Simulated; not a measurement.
A nudged elastic band was laid between two geometries of CH$_{3}$BClO (7 atoms, charge -1, multiplicity 1).

Method: RKS B3LYP-D4/def2-SVP.

- movable images: 7
- climbing image: yes
- spring: 5.0 eV/Å²
- optimiser: quadratic models (default)
- start path: through a guess of the saddle point
- force threshold: 0.05 eV/Å
- iteration limit: 60
- end points: relaxed

Initial state:

```xyz
7
Properties=species:S:1:pos:R:3
C -0.567 1.037 -0.066
B 0.096 -0.243 0.006
O 1.443 -0.545 0.318
Cl -0.861 -1.885 -0.348
H -0.032 1.978 0.134
H -1.626 1.159 -0.319
H 1.547 -1.501 0.275
```

Final state:

```xyz
7
Properties=species:S:1:pos:R:3
C -0.475 0.875 -0.055
B -0.049 -0.513 -0.049
O 1.235 -1.047 0.231
Cl -1.230 -1.932 -0.443
H 0.216 1.705 0.175
H -1.497 1.200 -0.284
H 1.799 -0.288 0.424
```

(1) What changes between the two ends?

(2) What energy profile does the band end with?

(3) What is the geometry of the highest image?

(4) What are the harmonic wavenumbers there?

Answers

(1) No bond is made or broken. The dihedral Cl4–B2–O3–H7 goes from 0 to -180°.

(2) The run converged. The highest image is number 5 of 0 to 8, 0.147 eV above the first end and 0.140 eV above the last; the last end lies 0.007 eV above the first. A vibrational analysis at the climbing image gives one clearly imaginary mode, 339i cm⁻¹: a first-order saddle point. Limits of this set-up: an anion without diffuse functions, the dipole of an ion depends on the origin.

| image | path coordinate (Å) | energy (eV) | dihedral Cl4–B2–O3–H7 (°) |
| --- | --- | --- | --- |
| 0 | 0.00 | 0.000 | 0 |
| 1 | 0.25 | 0.008 | 21 |
| 2 | 0.49 | 0.038 | 41 |
| 3 | 0.74 | 0.084 | 60 |
| 4 | 0.98 | 0.129 | 80 |
| 5 | 1.23 | 0.147 | 101 |
| 6 | 1.54 | 0.110 | 129 |
| 7 | 1.86 | 0.037 | 156 |
| 8 | 2.18 | 0.007 | -180 |

(3) 
```xyz
7
Properties=species:S:1:pos:R:3:forces:R:3
C -0.510 0.938 -0.071 0.00 0.00 0.00
B -0.033 -0.410 0.127 -0.01 0.00 -0.01
O 1.226 -0.847 0.631 0.02 -0.01 0.00
Cl -1.152 -1.907 -0.327 0.00 0.01 0.00
H 0.101 1.814 0.201 0.00 0.00 0.00
H -1.499 1.185 -0.477 0.00 0.00 0.00
H 1.868 -0.773 -0.083 -0.01 0.00 0.01
```

(4) 339i, 299, 347, 475, 510, 611, 627, 817, 973, 1048, 1311, 1510, 3062, 3141, 3853 cm⁻¹.

The run took 2.6 min on 1 thread of AMD EPYC 7R13 Processor (Zen 3) (shared host), peak memory 0.25 GiB.
